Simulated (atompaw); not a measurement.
sulfur PAW (atompaw): all-electron and pseudo phase curves

```json
{
 "Element": "S",
 "Generator": "atompaw 4.2.0.5",
 "Type": "PAW",
 "Functional": "PBEsol",
 "Relativity": "scalar-relativistic",
 "Frozen core": "[Ne]",
 "Valence charge": "6",
 "Reference configuration": "3s2 3p4",
 "Partial waves": "3s (bound): rc 1.95 bohr; 3s channel at -0.55 Ry: rc 1.35 bohr; 3p (bound): rc 1.95 bohr; 3p channel at 0.25 Ry: rc 1.95 bohr; 3d channel at -0.04 Ry: rc 1.95 bohr",
 "Local potential": "troulliermartins scheme with l = 3 at 0 Ry, radius 1.85 bohr",
 "Core correction": "smooth core density matched at 1.35 bohr",
 "Augmentation charge": "sinc compensation charge, radius 1.85 bohr; PAW radius 1.95 bohr; waves and projectors: custom rrkj gramschmidtortho"
}
```

The phase is arctan(r·u′/u) with u = r·R(r), unwrapped; energies in Ry, scanned from -3 to 5 Ry. A pole is an energy at which the radial function vanishes at the test radius. The pseudo phase is shifted by a multiple of π to meet the all-electron one at the reference energy, and phase errors are pseudo minus all-electron; the curves can meet again beyond the range given. Levels narrower than the energy grid can be missing from the lists of poles.

| channel | radius (bohr) | reference energy (Ry) | poles, all-electron | poles, pseudo | unbroken range about the reference energy with phases within 0.05 rad | phase error 1 Ry above the reference energy (rad) |
| --- | --- | --- | --- | --- | --- | --- |
| s | 1.96 | -1.26 | 0.59 | 0.59 | below 4.6 | +0.000 |
| p | 1.96 | -0.51 | 1.76 | 1.76 | the whole range | +0.000 |
| d | 1.96 | -0.04 | 3.04 | 3.46 | below 3.2 | +0.032 |

Phases in the p channel:

| E (Ry) | all-electron | pseudo |
| --- | --- | --- |
| -3.00 | 1.187 | 1.187 |
| -2.52 | 1.124 | 1.124 |
| -2.04 | 1.024 | 1.024 |
| -1.56 | 0.840 | 0.840 |
| -1.08 | 0.437 | 0.437 |
| -0.60 | -0.353 | -0.353 |
| -0.12 | -0.993 | -0.993 |
| 0.36 | -1.281 | -1.281 |
| 0.84 | -1.426 | -1.426 |
| 1.32 | -1.514 | -1.514 |
| 1.80 | -1.575 | -1.575 |
| 2.28 | -1.624 | -1.624 |
| 2.76 | -1.666 | -1.667 |
| 3.24 | -1.706 | -1.708 |
| 3.72 | -1.749 | -1.752 |
| 4.20 | -1.797 | -1.804 |
| 4.68 | -1.857 | -1.871 |

The atompaw run behind this took 1.5 s of wall time on one thread (processor not recorded).
